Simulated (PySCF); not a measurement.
PySCF input (BP86/def2-TZVPD):

```python
from pyscf import gto, scf, dft

mol = gto.M(
    atom='''
    In   -0.00000000   -0.00000000   -1.59217154
    I     0.00000000    0.00000000    1.47200765
    ''',
    basis='def2-tzvpd',
    ecp='def2-tzvp',
    charge=-1,
    spin=1,
    symmetry='C2v',
    verbose=4,
)

mf = dft.UKS(mol, xc='bp86').density_fit(auxbasis='def2-universal-jkfit')
mf.grids.level = 3
mf.conv_tol = 1e-9
mf.max_cycle = 100
mf.max_memory = 1500
mf.kernel()
if not mf.converged:
    mf = mf.newton()
    mf.kernel(mf.make_rdm1())
mf.analyze()
```

Output:

```
PySCF version 2.14.0

[INPUT] verbose = 4
[INPUT] num. atoms = 2
[INPUT] num. electrons = 47
[INPUT] charge = -1
[INPUT] spin (= nelec alpha-beta = 2S) = 1
[INPUT] symmetry C2v subgroup None
[INPUT] Mole.unit = angstrom
[INPUT] Symbol           X                Y                Z      unit          X                Y                Z       unit  Magmom
[INPUT]  1 In     0.000000000000   0.000000000000  -1.592171540000 AA    0.000000000000   0.000000000000  -3.008768153927 Bohr   0.0
[INPUT]  2 I      0.000000000000   0.000000000000   1.472007650000 AA    0.000000000000   0.000000000000   2.781691311765 Bohr   0.0

nuclear repulsion = 90.6663802951419
point group symmetry = Coov, use subgroup C2v
symmetry origin: [ 0.0000000e+00  0.0000000e+00 -1.8526747e-10]
symmetry axis x: [1. 0. 0.]
symmetry axis y: [0. 1. 0.]
symmetry axis z: [0. 0. 1.]
num. orbitals of irrep A1 = 49
num. orbitals of irrep A2 = 12
num. orbitals of irrep B1 = 27
num. orbitals of irrep B2 = 27
number of shells = 37
number of NR pGTOs = 201
number of NR cGTOs = 115
basis = def2-tzvpd
ecp = def2-tzvp

******** <class 'pyscf.df.df_jk.DFSymAdaptedUKS'> ********
method = DFSymAdaptedUKS
initial guess = minao
damping factor = 0
level_shift factor = 0
DIIS = <class 'pyscf.scf.diis.CDIIS'>
diis_start_cycle = 1
diis_space = 8
diis_damp = 0
SCF conv_tol = 1e-09
SCF conv_tol_grad = None
SCF max_cycles = 100
direct_scf = False
number electrons alpha = 24  beta = 23
XC library pyscf.dft.libxc version 7.1.2
    S. Lehtola, C. Steigemann, M. J. T. Oliveira, and M. A. L. Marques,  SoftwareX 7, 1–5 (2018)
XC functionals = bp86
    A. D. Becke,  Phys. Rev. A 38, 3098 (1988)
    J. P. Perdew,  Phys. Rev. B 33, 8822 (1986)
    J. P. Perdew,  Phys. Rev. B 34, 7406–7406 (1986)
radial grids:
    Treutler-Ahlrichs [JCP 102, 346 (1995); DOI:10.1063/1.469408] (M4) radial grids

becke partition: Becke, JCP 88, 2547 (1988); DOI:10.1063/1.454033
pruning grids: <function nwchem_prune>
grids dens level: 3
symmetrized grids: C2v
atomic radii adjust function: <function treutler_atomic_radii_adjust>
small_rho_cutoff = 0
Freeze 0 electrons in irreps []
    47 free electrons in irreps A1 A2 B1 B2
[...]
beta  HOMO (A1) = -0.0553653762535067  LUMO (B2) = 0.0624737568891378
  HOMO = 0.0477385690936  LUMO = 0.0550881825424  gap/eV = 0.19999
Extra cycle  E= -488.207839480405  delta_E= 5.91e-12  |g|= 4.87e-06  |ddm|= 1.57e-05
converged SCF energy = -488.207839480405  <S^2> = 0.75205707  2S+1 = 2.002056
**** SCF Summaries ****
Total Energy =                        -488.207839480404687
Nuclear Repulsion Energy =              90.666380295141948
One-electron Energy =                -1042.916162737316881
Two-electron Energy =                  464.041942961770189
Two-electron Coulomb Energy =          503.368841262432795
DFT Exchange-Correlation Energy =      -39.326898300662592
HOMO-LUMO gap [eV] =                     0.199993168653268
Wave-function symmetry = B1
alpha occupancy for each irrep:     A1   A2   B1   B2
                                    11    2    6    5
beta  occupancy for each irrep:     A1   A2   B1   B2
                                    11    2    5    5
**** MO energy ****
alpha MO #1 (A1 #1), energy= -6.41128953121952 occ= 1
alpha MO #2 (A1 #2), energy= -4.47241541088019 occ= 1
alpha MO #3 (B2 #1), energy= -4.4703896820242 occ= 1
alpha MO #4 (B1 #1), energy= -4.46951331326559 occ= 1
alpha MO #5 (A1 #3), energy= -4.30555883374827 occ= 1
alpha MO #6 (B2 #2), energy= -2.74811645462662 occ= 1
alpha MO #7 (A1 #4), energy= -2.74401568764808 occ= 1
alpha MO #8 (B1 #2), energy= -2.74113620969405 occ= 1
alpha MO #9 (A1 #5), energy= -1.60993742967668 occ= 1
alpha MO #10 (B2 #3), energy= -1.60946018470574 occ= 1
alpha MO #11 (B1 #3), energy= -1.60875529669179 occ= 1
alpha MO #12 (A2 #1), energy= -1.60708856945841 occ= 1
alpha MO #13 (A1 #6), energy= -1.60702903891023 occ= 1
alpha MO #14 (A1 #7), energy= -0.511541696035589 occ= 1
alpha MO #15 (B2 #4), energy= -0.510082364131153 occ= 1
alpha MO #16 (A2 #2), energy= -0.507965769153688 occ= 1
alpha MO #17 (A1 #8), energy= -0.504791300297585 occ= 1
alpha MO #18 (B1 #4), energy= -0.504278653232538 occ= 1
alpha MO #19 (A1 #9), energy= -0.431413006761342 occ= 1
alpha MO #20 (A1 #10), energy= -0.159406340232847 occ= 1
alpha MO #21 (B2 #5), energy= -0.0614138690029042 occ= 1
alpha MO #22 (B1 #5), energy= -0.0595255837982904 occ= 1
alpha MO #23 (A1 #11), energy= -0.0591989608715515 occ= 1
alpha MO #24 (B1 #6), energy= 0.0477385690935872 occ= 1
alpha MO #25 (B2 #6), energy= 0.0550881825423941 occ= 0
alpha MO #26 (A1 #12), energy= 0.08520351945171 occ= 0
alpha MO #27 (A1 #13), energy= 0.0994081598058241 occ= 0
alpha MO #28 (A1 #14), energy= 0.12636123214974 occ= 0
alpha MO #29 (B1 #7), energy= 0.128623691307817 occ= 0
alpha MO #30 (B2 #7), energy= 0.1289415018971 occ= 0
alpha MO #31 (A2 #3), energy= 0.144640117066313 occ= 0
alpha MO #32 (B1 #8), energy= 0.151348679998888 occ= 0
alpha MO #33 (A1 #15), energy= 0.153945664173812 occ= 0
alpha MO #34 (B2 #8), energy= 0.163872311700975 occ= 0
alpha MO #35 (A1 #16), energy= 0.171577814746199 occ= 0
alpha MO #36 (A1 #17), energy= 0.190464941452198 occ= 0
alpha MO #37 (B1 #9), energy= 0.205696043481228 occ= 0
alpha MO #38 (B2 #9), energy= 0.213952622182573 occ= 0
alpha MO #39 (A2 #4), energy= 0.232772436794968 occ= 0
alpha MO #40 (A1 #18), energy= 0.233301317315145 occ= 0
alpha MO #41 (A1 #19), energy= 0.237804799845703 occ= 0
alpha MO #42 (B1 #10), energy= 0.258489060612507 occ= 0
alpha MO #43 (B2 #10), energy= 0.259804740740779 occ= 0
alpha MO #44 (A1 #20), energy= 0.299721654524823 occ= 0
alpha MO #45 (A2 #5), energy= 0.342973241152972 occ= 0
alpha MO #46 (A1 #21), energy= 0.344291497582708 occ= 0
alpha MO #47 (A1 #22), energy= 0.353862379619177 occ= 0
alpha MO #48 (B1 #11), energy= 0.361206382638987 occ= 0
alpha MO #49 (B2 #11), energy= 0.364624992586835 occ= 0
alpha MO #50 (B2 #12), energy= 0.40465991034293 occ= 0
alpha MO #51 (B1 #12), energy= 0.404973948550451 occ= 0
alpha MO #52 (A1 #23), energy= 0.422494675487814 occ= 0
alpha MO #53 (A1 #24), energy= 0.464599712795581 occ= 0
alpha MO #54 (A2 #6), energy= 0.502590771551709 occ= 0
alpha MO #55 (A1 #25), energy= 0.50286656291148 occ= 0
alpha MO #56 (B1 #13), energy= 0.525825501775612 occ= 0
alpha MO #57 (B2 #13), energy= 0.525903016152493 occ= 0
alpha MO #58 (A1 #26), energy= 0.594092601818424 occ= 0
alpha MO #59 (B1 #14), energy= 0.651956157045936 occ= 0
alpha MO #60 (B2 #14), energy= 0.654183655936106 occ= 0
alpha MO #61 (A1 #27), energy= 0.713940739738415 occ= 0
alpha MO #62 (A1 #28), energy= 0.767657994328849 occ= 0
alpha MO #63 (B1 #15), energy= 0.819883838666517 occ= 0
alpha MO #64 (B2 #15), energy= 0.820473389063622 occ= 0
alpha MO #65 (A2 #7), energy= 0.822104472172363 occ= 0
alpha MO #66 (A1 #29), energy= 0.823833832466074 occ= 0
alpha MO #67 (B2 #16), energy= 0.832796639902006 occ= 0
alpha MO #68 (B1 #16), energy= 0.833231432442358 occ= 0
alpha MO #69 (A1 #30), energy= 0.936839022866238 occ= 0
alpha MO #70 (B1 #17), energy= 0.998946492528978 occ= 0
alpha MO #71 (B2 #17), energy= 0.998946950457213 occ= 0
alpha MO #72 (A2 #8), energy= 1.00470513945475 occ= 0
alpha MO #73 (A1 #31), energy= 1.00481598969649 occ= 0
alpha MO #74 (B2 #18), energy= 1.08302572986462 occ= 0
alpha MO #75 (B1 #18), energy= 1.08427383418968 occ= 0
alpha MO #76 (A2 #9), energy= 1.13234877573727 occ= 0
alpha MO #77 (A1 #32), energy= 1.13470621404274 occ= 0
alpha MO #78 (B2 #19), energy= 1.16194779128805 occ= 0
alpha MO #79 (B1 #19), energy= 1.16231754360997 occ= 0
alpha MO #80 (A1 #33), energy= 1.1688272751769 occ= 0
alpha MO #81 (A1 #34), energy= 1.2150214524584 occ= 0
alpha MO #82 (B2 #20), energy= 1.33607574861591 occ= 0
alpha MO #83 (B1 #20), energy= 1.33777657362263 occ= 0
alpha MO #84 (A1 #35), energy= 1.51925774929581 occ= 0
alpha MO #85 (A2 #10), energy= 1.61294829964816 occ= 0
alpha MO #86 (A1 #36), energy= 1.61300579407545 occ= 0
alpha MO #87 (B2 #21), energy= 1.66698332874534 occ= 0
alpha MO #88 (B1 #21), energy= 1.66823125281014 occ= 0
alpha MO #89 (A1 #37), energy= 1.73225916025251 occ= 0
alpha MO #90 (B1 #22), energy= 2.26694246177328 occ= 0
alpha MO #91 (B2 #22), energy= 2.2671175845316 occ= 0
alpha MO #92 (A2 #11), energy= 2.27286933174025 occ= 0
alpha MO #93 (A1 #38), energy= 2.27333182645948 occ= 0
alpha MO #94 (B2 #23), energy= 2.31596330656541 occ= 0
alpha MO #95 (B1 #23), energy= 2.32158436902906 occ= 0
alpha MO #96 (A1 #39), energy= 2.44914106978122 occ= 0
alpha MO #97 (A1 #40), energy= 2.75990245163899 occ= 0
alpha MO #98 (B2 #24), energy= 3.13265528605887 occ= 0
alpha MO #99 (B1 #24), energy= 3.13265581611966 occ= 0
alpha MO #100 (A2 #12), energy= 3.13402068408905 occ= 0
alpha MO #101 (A1 #41), energy= 3.13406886984681 occ= 0
alpha MO #102 (B2 #25), energy= 3.16894996736722 occ= 0
```
